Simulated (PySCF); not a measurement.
Identify the unknown among the candidates.

All candidates are C6H9N.

| technique | computed result |
| --- | --- |
| Rotational structure | rotational constants A, B, C: 3.587, 2.037, 1.792 GHz [GFN2-xTB] |
| Couplings | largest of the computed one-bond spin–spin couplings (means over like bonds): 13C–1H +164.3, 13C–1H +161.8, 13C–1H +140.6, 13C–1H +136.9 (×3), 13C–1H +133.6 (×3), 13C–13C +81.3, 13C–13C +66.3, 13C–13C +44.9 Hz [B3LYP/pcJ-1, spin–dipole term left out] |
| 1H NMR | chemical shifts (computed TMS as zero) by class: 5.23 (1 H), 5.22 (1 H), 3.15 (1 H), 2.08 (3 H), 1.43 (3 H) ppm [GIAO PBE0/pcSseg-1] |
| 13C NMR | chemical shifts (computed TMS as zero) by class: 152.3 (1 C), 125.8 (1 C), 120.8 (1 C), 35.5 (1 C), 21.7 (1 C), 20.3 (1 C) ppm [GIAO PBE0/pcSseg-1] |
| NMR, other nuclei | isotropic shieldings of nuclei other than C and H, by class: -32 (1 N) ppm [GIAO PBE0/pcSseg-1] |
| Dipole | 3.83 D [PBE0/pcSseg-1] |

Electronic properties: PySCF, gas phase, density fitting. Levels stand in brackets. The structure is a single GFN2-xTB conformer in the gas phase; no vibrational or solvent corrections. NMR values are class means; diastereotopic atoms form classes of their own.

**Question.** Which candidate is it?
A. `C=CN1CC=CC1`
B. `[H]/N=C/C=C\C=C/C`
C. `C=C(C)[C@H](C)C#N`
D. `C=CC(C)(C)C#N`
E. `C#C[C@@H]1CCCN1`

**Answer.** C. It is `C=C(C)[C@H](C)C#N`. Numbering: `[CH2:1]=[C:2]([CH3:3])[C@H:4]([CH3:5])[C:6]#[N:7]`. Its formula, C6H9N, gives 3 degrees of unsaturation: 0 rings and 3 π bonds in the structure found. 6 carbons fall into 6 classes; from least to most shielded: fully substituted alkene carbon [C2] (152.3 ppm), nitrile carbon [C6] (125.8 ppm), terminal =CH2 carbon [C1] (120.8 ppm), sp3 carbon next to a nitrile [C4] (35.5 ppm), methyl carbon [C5] (21.7 ppm), allylic carbon [C3] (20.3 ppm). Hydrogen classes from least to most shielded: 1 H on a terminal =CH2 carbon, C1 (5.23 ppm), 1 H on a terminal =CH2 carbon, C1 (5.22 ppm), 1 H on an sp3 carbon next to a nitrile, C4 (3.15 ppm), 3 H on an allylic carbon, C3 (2.08 ppm, a mean of values up to 0.5 ppm apart in this geometry), 3 H on a methyl carbon, C5 (1.43 ppm, a mean of values up to 0.7 ppm apart in this geometry). The other shieldings belong to: -32 ppm, nitrile nitrogen [N7]. The couplings run between: +164.3 Hz, terminal =CH2 carbon [C1] and its hydrogen; +161.8 Hz, terminal =CH2 carbon [C1] and its hydrogen; +140.6 Hz, sp3 carbon next to a nitrile [C4] and its hydrogen; +136.9 Hz, methyl carbon [C5] and its hydrogen (with 2 like pairs); +133.6 Hz, allylic carbon [C3] and its hydrogen (with 2 like pairs); +81.3 Hz, terminal =CH2 carbon [C1] and fully substituted alkene carbon [C2]; +66.3 Hz, sp3 carbon next to a nitrile [C4] and nitrile carbon [C6]; +44.9 Hz, fully substituted alkene carbon [C2] and allylic carbon [C3]. The optimised geometry has point group C1 and is an asymmetric top.

The others, at the same levels:
- `[H]/N=C/C=C\C=C/C` fails: its computed 13C shifts are 168.0 (1 C), 141.1 (1 C), 139.6 (1 C), 139.1 (1 C), 129.7 (1 C), 16.6 (1 C) ppm, 1H shifts are 11.49 (1 H), 9.19 (1 H), 7.21 (1 H), 7.02 (1 H), 6.40 (1 H), 6.05 (1 H), 2.05 (3 H) ppm and rotational constant A is 12.115 GHz (against 3.587 GHz).
- `C#C[C@@H]1CCCN1` fails: its computed 13C shifts are 91.4 (1 C), 77.6 (1 C), 51.1 (1 C), 46.5 (1 C), 34.6 (1 C), 24.1 (1 C) ppm, 1H shifts are 4.09 (1 H), 3.38 (1 H), 3.27 (1 H), 2.07 (1 H), 1.94 (1 H), 1.89 (1 H), 1.89 (1 H), 1.70 (1 H), 0.62 (1 H) ppm and rotational constant A is 4.551 GHz (against 3.587 GHz).
- `C=CN1CC=CC1` fails: it has 4 carbon classes against 6; its computed 13C shifts are 142.7 (1 C), 134.7 (2 C), 81.3 (1 C), 59.5 (2 C) ppm, 1H shifts are 6.47 (1 H), 6.01 (2 H), 4.18 (4 H), 3.80 (1 H), 3.48 (1 H) ppm and rotational constant A is 6.782 GHz (against 3.587 GHz).
- `C=CC(C)(C)C#N` fails: it has 5 carbon classes against 6; its computed 13C shifts are 149.0 (1 C), 127.9 (1 C), 123.6 (1 C), 35.6 (1 C), 30.9 (2 C) ppm, 1H shifts are 6.13 (1 H), 5.89 (1 H), 5.60 (1 H), 1.43 (6 H) ppm and rotational constant A is 2.859 GHz (against 3.587 GHz).

Each candidate is one conformer, not necessarily the lowest. Dipoles, sizes and rotational constants follow the conformer. The torsions of the flexible species, by atom-mapped SMILES:
- `[CH2:1]=[C:2]([CH3:3])[C@H:4]([CH3:5])[C:6]#[N:7]`: C1–C2–C4–C5 -114°
- `[H]/[N:7]=[CH:6]/[CH:5]=[CH:4]\[CH:3]=[CH:2]/[CH3:1]`: C2–C3–C4–C5 180°, C4–C5–C6–N7 180°
- `[CH2:1]=[CH:2][C:3]([CH3:4])([CH3:5])[C:6]#[N:7]`: C1–C2–C3–C4 103°

The conformers of `C#C[C@@H]1CCCN1` and `C=CN1CC=CC1` aren't listed.

Timing: 10 timed runs behind this (inputs of 16 atoms) took 19 s to 1.9 min of wall time each (median 32 s), on one thread of Arm Neoverse N1 or Arm Neoverse V1 (where recorded). For example: PBE0/pcSseg-1 NMR shielding (5 runs), 19 to 70 s each; B3LYP/pcJ-1 indirect spin-spin coupling, 1.9 min. The times give a sense of scale, and aren't a controlled comparison. Some hosts were shared with other jobs.
